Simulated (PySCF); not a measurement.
## Distorted geometries of [Ta(NC)4]−

[Ta(NC)4]− (triplet). PySCF 2.14.0, UKS B3LYP, Ta def2-SVP with ECP60, N def2-SVP, C def2-SVP; non-relativistic Hamiltonian with scalar-relativistic core potentials where named; density fitting; no spin-orbit coupling. Relaxed geometry:

```xyz
9

Ta    0.0000    0.0000    0.0000
N     1.1865    1.1865    1.1865
C     1.8724    1.8724    1.8724
N    -1.1865   -1.1865    1.1865
C    -1.8724   -1.8724    1.8724
N     1.1865   -1.1865   -1.1865
C     1.8724   -1.8724   -1.8724
N    -1.1865    1.1865   -1.1865
C    -1.8724    1.8724   -1.8724
```

Question: Order these distorted geometries by energy above the relaxed one, lowest first.
A.
```xyz
9

Ta   -0.0527    0.0440   -0.0196
N     1.2064    1.1794    1.1994
C     1.8872    1.8558    1.9410
N    -1.2418   -1.0887    1.0185
C    -1.8714   -1.8399    1.7938
N     1.3577   -1.2517   -1.0139
C     1.8873   -1.9022   -1.8034
N    -1.3114    1.2159   -1.1627
C    -1.8614    1.7874   -1.9533
```
B.
```xyz
9

Ta    0.0163    0.0158    0.0229
N     1.1835    1.1994    1.1800
C     1.8705    1.8789    1.8500
N    -1.1874   -1.1688    1.2210
C    -1.8878   -1.8707    1.8480
N     1.2062   -1.1912   -1.1669
C     1.8613   -1.8891   -1.8765
N    -1.2006    1.1219   -1.1976
C    -1.8620    1.9039   -1.8809
```
C.
```xyz
9

Ta   -0.0710   -0.1740    0.1276
N     1.4309    1.0592    1.3281
C     1.8813    1.9820    1.7274
N    -1.2837   -1.2914    1.1871
C    -1.8797   -1.8258    1.9085
N     0.9917   -1.1026   -1.0750
C     2.1038   -1.5693   -1.9263
N    -1.2904    1.1039   -1.2661
C    -1.8827    1.8179   -2.0113
```

Answer: B (0.13 eV), A (0.78 eV), C (4.14 eV).

Question: Which forces (eV/Å) act in the one that lies 4.14 eV up?

Answer: 
```
Ta    1.25   4.48  -1.50
N    -6.30 -10.55  -5.24
C     4.88   9.48   4.30
N     8.00   6.89  -9.77
C    -9.40  -8.43  11.18
N     7.05  -3.25  -5.12
C    -6.50   2.56   4.79
N     0.68  -0.70   0.87
C     0.35  -0.48   0.50
```
Forces carry noise of the integration grid, about 0.01 to 0.03 eV/Å.

Open shells may have lower solutions than the one found.

Run times: 4 timed runs behind this (inputs of 9 atoms) needed 4.8 to 15 s of wall time each, on 4 threads of AMD EPYC 9R45 (Zen 5). The hosts were shared, so the times are rough.
